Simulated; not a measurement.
Q: These are the eigenvalues of the occupied orbitals of an atom or ion with whole-number occupations (eV). All-electron calculation, Dirac Kohn-Sham, BLYP, spin-unpolarised, spherical densities, finite nucleus; Fermi nuclear charge, rms radius of each element as measured or else 0.836 A^(1/3) + 0.57 fm. Program: a radial shooting solver on a logarithmic mesh with Libxc functionals.

orbital  eigenvalue
1s1/2     -122809.0
2s1/2     -23866.71
2p1/2     -23094.50
2p3/2     -18829.21
3s1/2     -6724.691
3p1/2     -6367.340
3p3/2     -5375.848
3d3/2     -4804.976
3d5/2     -4605.644
4s1/2     -2365.475
4p1/2     -2201.668
4p3/2     -1934.784
4d3/2     -1672.421
4d5/2     -1622.813
4f5/2     -1278.389
4f7/2     -1264.787
5s1/2     -1121.320
5p1/2     -1050.746
5p3/2     -966.0900

Which element is it, and in what charge state? The configuration may be excited. Open shells, if any, are shared by 2j + 1.

A: Z = 94, plutonium, charge +31: Pu31+ in [Kr] 4d10 4f14 5s2 5p1. The list shows which subshells hold electrons but not how many an open one holds; the 1s level, -4513.1 hartree, gives Z - s = 95.0 by -(Z - s)^2/2, which with screening and relativity narrows Z to a few neighbours, and the depths of the outer levels then fix element, charge and occupations together.

Timing: the run behind this took 0.14 s on one thread (processor not recorded).
